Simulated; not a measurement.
# Nudged elastic band run: FH$_{11}$N$_{5}$Ta

input.yaml

```yaml
crystal:
  periodic: [false, false, false]
  atoms:
    - { symbol: Ta, position_ang: [-0.037011, -0.489049, 0.110089] }
    - { symbol: "N", position_ang: [2.323736, 0.081245, 0.079887] }
    - { symbol: H, position_ang: [2.501072, 0.582961, 0.960097] }
    - { symbol: H, position_ang: [2.785999, 0.574945, -0.69487] }
    - { symbol: "N", position_ang: [0.24563, 0.064268, 2.076687] }
    - { symbol: H, position_ang: [0.457734, -0.641833, 2.789973] }
    - { symbol: H, position_ang: [0.203827, 0.989535, 2.511672] }
    - { symbol: "N", position_ang: [0.356937, -0.306039, -1.882404] }
    - { symbol: H, position_ang: [-0.306677, -0.686284, -2.566902] }
    - { symbol: H, position_ang: [1.052917, 0.252849, -2.385309] }
    - { symbol: "N", position_ang: [-0.945292, 1.328286, 0.056215] }
    - { symbol: H, position_ang: [-1.334966, 1.828796, 0.862894] }
    - { symbol: H, position_ang: [-1.146015, 1.858963, -0.797878] }
    - { symbol: "N", position_ang: [-1.707546, -1.584297, -0.061147] }
    - { symbol: H, position_ang: [-2.66007, -1.215566, -0.12874] }
    - { symbol: H, position_ang: [-1.725862, -2.594497, 0.114483] }
    - { symbol: F, position_ang: [0.830998, -2.173744, 0.653897] }
    - { symbol: H, position_ang: [2.763189, -0.846139, 0.173556] }
basis:
  gaussian: { orbitals: def2-SVP }
hamiltonian:
  xc: pbe
neb:
  order_check: false
  images: 5
  f_tol: 0.05
  max_iterations: 60
  final_atoms:
    - { symbol: Ta, position_ang: [-0.53833448, -0.62090164, 0.1503628] }
    - { symbol: "N", position_ang: [3.06259061, 0.35501812, -0.35636549] }
    - { symbol: H, position_ang: [2.49611315, 0.31693565, 0.51222342] }
    - { symbol: H, position_ang: [3.53153326, 1.27030054, -0.36067877] }
    - { symbol: "N", position_ang: [0.56331322, -0.00952829, 1.76514167] }
    - { symbol: H, position_ang: [0.89804705, -0.69305033, 2.45476829] }
    - { symbol: H, position_ang: [0.48609679, 0.91439423, 2.20129711] }
    - { symbol: "N", position_ang: [0.48609317, -0.42434271, -1.51198168] }
    - { symbol: H, position_ang: [0.26781239, -0.75132431, -2.45816767] }
    - { symbol: H, position_ang: [1.48695972, -0.1223847, -1.40753049] }
    - { symbol: "N", position_ang: [-1.45922347, 1.18016084, 0.11262755] }
    - { symbol: H, position_ang: [-2.11429206, 1.56731033, 0.80158926] }
    - { symbol: H, position_ang: [-1.30551843, 1.88078541, -0.62046269] }
    - { symbol: "N", position_ang: [-2.32469621, -1.53738724, -0.03103091] }
    - { symbol: H, position_ang: [-3.2161277, -1.0798366, -0.23832376] }
    - { symbol: H, position_ang: [-2.47317722, -2.50493652, 0.27559818] }
    - { symbol: F, position_ang: [0.00486863, -2.37076402, 0.82330058] }
    - { symbol: H, position_ang: [3.80654158, -0.34604876, -0.24016741] }
  initial_path:
    images:
      - { positions_ang: [[-0.037011, -0.489049, 0.110089], [2.323736, 0.081245, 0.079887], [2.501072, 0.582961, 0.960097], [2.785999, 0.574945, -0.69487], [0.24563, 0.064268, 2.076687], [0.457734, -0.641833, 2.789973], [0.203827, 0.989535, 2.511672], [0.356937, -0.306039, -1.882404], [-0.306677, -0.686284, -2.566902], [1.052917, 0.252849, -2.385309], [-0.945292, 1.328286, 0.056215], [-1.334966, 1.828796, 0.862894], [-1.146015, 1.858963, -0.797878], [-1.707546, -1.584297, -0.061147], [-2.66007, -1.215566, -0.12874], [-1.725862, -2.594497, 0.114483], [0.830998, -2.173744, 0.653897], [2.763189, -0.846139, 0.173556]] }
      - { positions_ang: [[-0.02433511, -0.327263, 0.07088887], [2.38614835, 0.04803145, 0.05130451], [2.67993293, 0.22255219, 0.89969069], [2.87209031, 0.53505141, -0.72654727], [0.16381012, 0.07421484, 2.10121575], [0.22154405, -0.68256642, 2.7665198], [0.21947175, 0.99310483, 2.55439665], [0.238579, -0.23785616, -1.97670134], [-0.40896636, -0.72608627, -2.59932278], [0.90784013, 0.35347122, -2.49865285], [-0.98618177, 1.50928586, 0.00650595], [-1.43264147, 1.95274461, 0.82346766], [-1.10818391, 2.05996773, -0.85603377], [-1.5016866, -1.67820245, -0.01527511], [-2.3790412, -1.48393886, 0.19156067], [-1.45002202, -2.60472468, -0.13634994], [0.78507423, -2.03120103, 0.83589496], [2.47516757, -0.95218526, 0.37963755]] }
      - { positions_ang: [[-0.01165921, -0.16547699, 0.03168874], [2.44856071, 0.01481791, 0.02272202], [2.85879385, -0.13785663, 0.83928438], [2.95818162, 0.49515782, -0.75822454], [0.08199024, 0.08416168, 2.1257445], [-0.01464589, -0.72329984, 2.7430666], [0.23511649, 0.99667466, 2.5971213], [0.120221, -0.16967333, -2.07099868], [-0.51125572, -0.76588855, -2.63174356], [0.76276326, 0.45409343, -2.61199669], [-1.02707154, 1.69028572, -0.0432031], [-1.53031694, 2.07669321, 0.78404131], [-1.07035283, 2.26097246, -0.91418954], [-1.2958272, -1.7721079, 0.03059678], [-2.09801241, -1.75231171, 0.51186134], [-1.17418203, -2.61495236, -0.38718289], [0.73915046, -1.88865806, 1.01789292], [2.18714614, -1.05823153, 0.5857191]] }
      - { positions_ang: [[0.00101668, -0.00369099, -0.00751138], [2.51097306, -0.01839564, -0.00586047], [3.03765478, -0.49826544, 0.77887807], [3.04427292, 0.45526423, -0.78990181], [0.00017036, 0.09410852, 2.15027325], [-0.25083584, -0.76403326, 2.71961339], [0.25076124, 1.00024449, 2.63984594], [0.00186299, -0.10149049, -2.16529602], [-0.61354508, -0.80569082, -2.66416434], [0.61768639, 0.55471565, -2.72534054], [-1.06796131, 1.87128558, -0.09291215], [-1.62799241, 2.20064182, 0.74461497], [-1.03252174, 2.46197719, -0.97234531], [-1.0899678, -1.86601335, 0.07646868], [-1.81698361, -2.02068457, 0.83216202], [-0.89834205, -2.62518004, -0.63801583], [0.69322669, -1.74611509, 1.19989087], [1.89912471, -1.16427779, 0.79180064]] }
      - { positions_ang: [[-0.17876704, -0.20942787, 0.04511334], [2.69484558, 0.10607561, -0.12269547], [2.8571409, -0.22653174, 0.68999319], [3.20669304, 0.726943, -0.64682746], [0.18788465, 0.05956291, 2.02189606], [0.13212512, -0.74037228, 2.63133169], [0.32920642, 0.97162774, 2.493663], [0.16327305, -0.20910789, -1.94752457], [-0.31975926, -0.78756865, -2.59549878], [0.90744417, 0.32901553, -2.28607052], [-1.19838203, 1.64091067, -0.02439892], [-1.79009229, 1.98953132, 0.7636064], [-1.12352063, 2.26824659, -0.8550511], [-1.50154394, -1.75647131, 0.04063548], [-2.28336497, -1.70706858, 0.47533343], [-1.42328711, -2.58509887, -0.33347783], [0.463774, -1.9543314, 1.07436077], [2.53493034, -0.89153478, 0.44781129]] }
      - { positions_ang: [[-0.35855076, -0.41516476, 0.09773807], [2.87871809, 0.23054687, -0.23953048], [2.67662703, 0.04520196, 0.60110831], [3.36911315, 0.99862177, -0.50375312], [0.37559893, 0.02501731, 1.89351887], [0.51508609, -0.71671131, 2.54304999], [0.4076516, 0.94301098, 2.34748006], [0.32468311, -0.3167253, -1.72975312], [-0.02597344, -0.76944648, -2.52683323], [1.19720194, 0.10331542, -1.84680051], [-1.32880275, 1.41053576, 0.04411431], [-1.95219217, 1.77842083, 0.78259783], [-1.21451953, 2.074516, -0.73775689], [-1.91312007, -1.64692928, 0.00480229], [-2.74974633, -1.39345259, 0.11850483], [-1.94823217, -2.5450177, -0.02893982], [0.23432132, -2.16254771, 0.94883068], [3.17073596, -0.61879177, 0.10382194]] }
      - { positions_ang: [[-0.53833448, -0.62090164, 0.1503628], [3.06259061, 0.35501812, -0.35636549], [2.49611315, 0.31693565, 0.51222342], [3.53153326, 1.27030054, -0.36067877], [0.56331322, -0.00952829, 1.76514167], [0.89804705, -0.69305033, 2.45476829], [0.48609679, 0.91439423, 2.20129711], [0.48609317, -0.42434271, -1.51198168], [0.26781239, -0.75132431, -2.45816767], [1.48695972, -0.1223847, -1.40753049], [-1.45922347, 1.18016084, 0.11262755], [-2.11429206, 1.56731033, 0.80158926], [-1.30551843, 1.88078541, -0.62046269], [-2.32469621, -1.53738724, -0.03103091], [-3.2161277, -1.0798366, -0.23832376], [-2.47317722, -2.50493652, 0.27559818], [0.00486863, -2.37076402, 0.82330058], [3.80654158, -0.34604876, -0.24016741]] }
```

Run as:

```bash
$ dft run input.yaml --threads 4 --pin off --max-ram 5120MiB --backend cpu --events-out ev --progress --plain --runs-dir out
```

Output, in part (warnings, iteration lines, the closing report on the highest movable image, with atoms numbered from 0):

```
NEB end point (image 0): max|allowed force component| = 2.662e-2 eV/Å (the criterion of neb.relax_end_points is 1.000e-2)
NEB end point (image 6): max|allowed force component| = 1.066e-2 eV/Å (the criterion of neb.relax_end_points is 1.000e-2)
NEB iter   1: max|band force component| = 1.197e1 eV/Å  barrier→ = 8.9504 eV  barrier← = 8.8226 eV  Δτ_max = 0.2000 Å  (250 SCF iters)
NEB iter   2: max|band force component| = 5.513e0 eV/Å  barrier→ = 4.2101 eV  barrier← = 4.0823 eV  Δτ_max = 0.2000 Å  (194 SCF iters)
NEB iter   3: max|band force component| = 2.993e0 eV/Å  barrier→ = 3.0497 eV  barrier← = 2.9219 eV  Δτ_max = 0.2000 Å  (188 SCF iters)
NEB iter   4: max|band force component| = 1.696e0 eV/Å  barrier→ = 2.7520 eV  barrier← = 2.6242 eV  Δτ_max = 0.2000 Å  (190 SCF iters)
NEB iter   5: max|band force component| = 2.021e0 eV/Å  barrier→ = 2.5082 eV  barrier← = 2.3804 eV  Δτ_max = 0.2000 Å  (177 SCF iters)
NEB iter   6: max|band force component| = 2.350e0 eV/Å  barrier→ = 1.9929 eV  barrier← = 1.8651 eV  Δτ_max = 0.2000 Å  (179 SCF iters)
NEB iter   7: max|band force component| = 2.493e0 eV/Å  barrier→ = 1.6205 eV  barrier← = 1.4927 eV  Δτ_max = 0.1959 Å  (176 SCF iters)
NEB iter   8: max|band force component| = 2.543e0 eV/Å  barrier→ = 1.2659 eV  barrier← = 1.1381 eV  Δτ_max = 0.1945 Å  (173 SCF iters)
NEB iter   9: max|band force component| = 2.968e0 eV/Å  barrier→ = 1.2165 eV  barrier← = 1.0887 eV  Δτ_max = 0.2000 Å  (168 SCF iters)
NEB iter  10: max|band force component| = 3.183e0 eV/Å  barrier→ = 1.3067 eV  barrier← = 1.1789 eV  Δτ_max = 0.1824 Å  (180 SCF iters)
NEB iter  11: max|band force component| = 3.391e0 eV/Å  barrier→ = 1.3022 eV  barrier← = 1.1745 eV  Δτ_max = 0.1958 Å  (174 SCF iters)
NEB iter  12: max|band force component| = 3.357e0 eV/Å  barrier→ = 1.2614 eV  barrier← = 1.1336 eV  Δτ_max = 0.1990 Å  (168 SCF iters)
NEB iter  13: max|band force component| = 3.211e0 eV/Å  barrier→ = 1.2288 eV  barrier← = 1.1010 eV  Δτ_max = 0.1981 Å  (172 SCF iters)
NEB iter  14: max|band force component| = 3.292e0 eV/Å  barrier→ = 1.2220 eV  barrier← = 1.0942 eV  Δτ_max = 0.2000 Å  (184 SCF iters)
NEB iter  15: max|band force component| = 3.531e0 eV/Å  barrier→ = 1.0820 eV  barrier← = 0.9542 eV  Δτ_max = 0.2000 Å  (180 SCF iters)
NEB iter  16: max|band force component| = 2.993e0 eV/Å  barrier→ = 0.7831 eV  barrier← = 0.6553 eV  Δτ_max = 0.2000 Å  (182 SCF iters)
NEB iter  17: max|band force component| = 2.299e0 eV/Å  barrier→ = 0.6551 eV  barrier← = 0.5273 eV  Δτ_max = 0.2000 Å  (177 SCF iters)
NEB iter  18: max|band force component| = 1.463e0 eV/Å  barrier→ = 0.5536 eV  barrier← = 0.4258 eV  Δτ_max = 0.2000 Å  (179 SCF iters)
NEB iter  19: max|band force component| = 6.064e-1 eV/Å  barrier→ = 0.3499 eV  barrier← = 0.2222 eV  Δτ_max = 0.2000 Å  (177 SCF iters)
NEB iter  20: max|band force component| = 4.115e-1 eV/Å  barrier→ = 0.2689 eV  barrier← = 0.1411 eV  CI = image 3  Δτ_max = 0.1675 Å  (171 SCF iters)
NEB iter  21: max|band force component| = 2.549e-1 eV/Å  barrier→ = 0.2539 eV  barrier← = 0.1261 eV  CI = image 3  Δτ_max = 0.0929 Å  (163 SCF iters)
NEB iter  22: max|band force component| = 2.115e-1 eV/Å  barrier→ = 0.2486 eV  barrier← = 0.1208 eV  CI = image 3  Δτ_max = 0.0621 Å  (159 SCF iters)
NEB iter  23: max|band force component| = 1.590e-1 eV/Å  barrier→ = 0.2463 eV  barrier← = 0.1185 eV  CI = image 3  Δτ_max = 0.0849 Å  (164 SCF iters)
NEB iter  24: max|band force component| = 1.562e-1 eV/Å  barrier→ = 0.2444 eV  barrier← = 0.1166 eV  CI = image 3  Δτ_max = 0.0536 Å  (160 SCF iters)
NEB iter  25: max|band force component| = 5.446e-2 eV/Å  barrier→ = 0.2433 eV  barrier← = 0.1155 eV  CI = image 3  Δτ_max = 0.0386 Å  (160 SCF iters)
NEB iter  26: max|band force component| = 5.438e-2 eV/Å  barrier→ = 0.2428 eV  barrier← = 0.1150 eV  CI = image 3  Δτ_max = 0.0350 Å  (160 SCF iters)
NEB iter  27: max|band force component| = 3.958e-2 eV/Å  barrier→ = 0.2426 eV  barrier← = 0.1148 eV  CI = image 3  Δτ_max = 0.0000 Å  (336 SCF iters)
Total energy: -11884.99011567 eV, -436.7653308152 hartree
Atom 0 at    -0.310798    -0.595958     0.052998 Å, force     0.018167     0.015496    -0.001634 eV/Å
Atom 1 at     2.702358     0.320693    -0.103146 Å, force     0.002697     0.007058     0.013599 eV/Å
Atom 2 at     2.275209     0.319274     0.844768 Å, force     0.004883    -0.004912    -0.021118 eV/Å
Atom 3 at     3.187668     1.221274    -0.211429 Å, force    -0.003624     0.001694    -0.003139 eV/Å
Atom 4 at     0.479945    -0.030837     1.872321 Å, force    -0.001173     0.001331     0.036740 eV/Å
Atom 5 at     0.740433    -0.739635     2.567502 Å, force    -0.005509    -0.004128    -0.023260 eV/Å
Atom 6 at     0.368580     0.880930     2.324390 Å, force    -0.002793    -0.001042    -0.016082 eV/Å
Atom 7 at     0.343263    -0.429475    -1.820995 Å, force    -0.008276    -0.003079     0.013347 eV/Å
Atom 8 at    -0.092622    -0.791981    -2.674525 Å, force     0.002028    -0.002911    -0.001927 eV/Å
Atom 9 at     1.294538    -0.075985    -1.977576 Å, force     0.003564     0.002941    -0.005887 eV/Å
Atom 10 at    -1.172580     1.238212     0.066944 Å, force    -0.006221    -0.010021     0.027180 eV/Å
Atom 11 at    -1.593812     1.723834     0.867310 Å, force     0.001515     0.000921     0.000627 eV/Å
Atom 12 at    -1.248070     1.841061    -0.758487 Å, force     0.000102     0.013369    -0.024050 eV/Å
Atom 13 at    -2.066170    -1.534375     0.025733 Å, force     0.007872    -0.011357    -0.002356 eV/Å
Atom 14 at    -2.984460    -1.085661    -0.003494 Å, force    -0.000645     0.004799     0.001711 eV/Å
Atom 15 at    -2.143002    -2.519676     0.301282 Å, force    -0.009468    -0.000755    -0.000304 eV/Å
Atom 16 at     0.444182    -2.314491     0.589835 Å, force    -0.001359    -0.007083     0.002681 eV/Å
Atom 17 at     3.433938    -0.402803    -0.091232 Å, force    -0.001759    -0.002324     0.003873 eV/Å
Dipole moment:     0.020715     0.544707    -0.038200 e Å
```

The run converged. A vibrational analysis at the climbing image gives one clearly imaginary mode, 125i cm⁻¹: a first-order saddle point. The orbitals stay closed-shell, which can raise the energy where a bond breaks towards radicals; this wasn't checked here.

Final band (atoms are numbered from 1 in the order of the input):

```csv
image,path coordinate (Å),energy (kcal/mol),Ta1–N2 (Å)
0,0.00,0.0,2.43
1,0.77,0.1,2.46
2,1.54,3.0,2.72
3,2.31,5.6,3.15
4,2.85,4.7,3.42
5,3.39,3.4,3.62
6,3.93,2.9,3.77
```

Run time: 6.9 min on 4 threads of Arm Neoverse V2, on a shared host, peak memory 0.27 GiB.
